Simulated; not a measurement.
C₃H₇ClSi (`C[C@H]1[SiH2][C@@H]1Cl`) at its PBE0-D4/def2-TZVP geometry, where that method's forces vanish. Total charge 0; spin multiplicity 1.

```xyz
12

C     1.5299   -0.0479   -0.4445
C     0.2067   -0.4722    0.1387
Si   -0.9406    0.5846    1.1547
C    -1.0747   -0.0491   -0.5844
Cl   -2.1998   -1.3091   -1.0843
H     2.3420   -0.2087    0.2678
H     1.5311    1.0133   -0.7061
H     1.7580   -0.6139   -1.3533
H     0.1699   -1.5163    0.4459
H    -1.7473   -0.0606    2.2086
H    -0.6569    2.0231    1.3516
H    -0.9183    0.6568   -1.3947
```

Problem. What forces (eV/Å) does PBE-D4/def2-TZVPP give on these atoms in the Gaussian-basis code of the program? (Estimate.)

Solution. The program gave:
```
C1   0.002 -0.001  0.020
C2   0.111 -0.043 -0.056
Si3 -0.089  0.172  0.273
C4   0.015  0.010 -0.058
Cl5 -0.246 -0.250 -0.117
H6   0.172 -0.026  0.135
H7   0.010  0.206 -0.055
H8   0.054 -0.111 -0.184
H9  -0.006 -0.204  0.077
H10 -0.090 -0.079  0.111
H11  0.039  0.161  0.020
H12  0.028  0.164 -0.165
```

Wall times of runs on this molecule (12 atoms): PBE-D4/def2-TZVPP single point, 3.3 s; PBE0-D4/def2-TZVPP single point, 4.1 s; PBE0-D4/def2-TZVP relaxation, 41 s; PBE0-D4/def2-TZVP vibrational analysis, 11 min. They ran on 4 threads (processor not recorded). The program was a development build.
